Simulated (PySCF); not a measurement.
3-silylprop-2-yn-1-amine (C3H7NSi), SMILES NCC#C[SiH3]. Atoms are numbered in the order given.

```xyz
12

N     -2.7453     0.9749     0.2263
C     -2.1168    -0.3084    -0.0232
C     -0.6504    -0.3041    -0.0460
C      0.5685    -0.2466    -0.0548
Si     2.3939    -0.1757    -0.0716
H     -2.4504     1.6464    -0.4804
H     -2.4246     1.3483     1.1179
H     -2.4564    -1.0296     0.7399
H     -2.4841    -0.7080    -0.9840
H      2.9101     0.0610     1.3091
H      2.9473    -1.4641    -0.5834
H      2.8528     0.9361    -0.9563
```
Charge 0, spin multiplicity 1.

Coordinates come from a PBE0-D3(BJ)/def2-SVP optimisation. The values are those of a single conformer.

Computed with PBE0/def2-TZVP run with PySCF.

ESP charges are fitted to the potential on shells at 1.4 to 2.0 van der Waals radii. Atomic charges (e):

```
atom    IAO  ESP fit  meta-Löwdin  Mulliken  Löwdin
----  -----  -------  -----------  --------  ------
N1    -0.58    -1.03        -0.50     -0.48   -0.15
C2    -0.17     0.53          ___     -0.16   -0.34
C3    -0.02    -0.32          ___     -0.20   -0.09
C4    -0.39    -0.12        -0.34     -0.07   -0.21
Si5    0.64     0.19          ___      0.22    0.25
H6     0.26     0.39          ___      0.22    0.16
H7     0.26     0.39          ___      0.22    0.16
H8     0.17     0.03         0.14      0.15    0.15
H9     0.17     0.03         0.14      0.15    0.15
H10   -0.12    -0.03        -0.08     -0.02   -0.03
H11   -0.11    -0.03        -0.08     -0.02   -0.03
H12   -0.12    -0.03        -0.08     -0.02   -0.03
```

Fill in the missing entries. (The exact figures need the calculation; the answer reports its results.)


- C2, meta-Löwdin: -0.11
- C3, meta-Löwdin: -0.02
- Si5, meta-Löwdin: 0.49
- H6, meta-Löwdin: 0.22
- H7, meta-Löwdin: 0.22

Computed Mayer and Wiberg (Löwdin basis) orders of the bonds:
```tsv
bond	Mayer	Wiberg
N1–C2	1.04	1.47
C2–C3	1.04	1.31
C3–C4	2.71	2.78
C4–Si5	0.97	1.24
N1–H6	0.94	0.95
N1–H7	0.94	0.95
C2–H8	0.97	0.84
C2–H9	0.97	0.84
Si5–H10	0.94	0.94
Si5–H11	0.94	0.94
Si5–H12	0.94	0.94
```
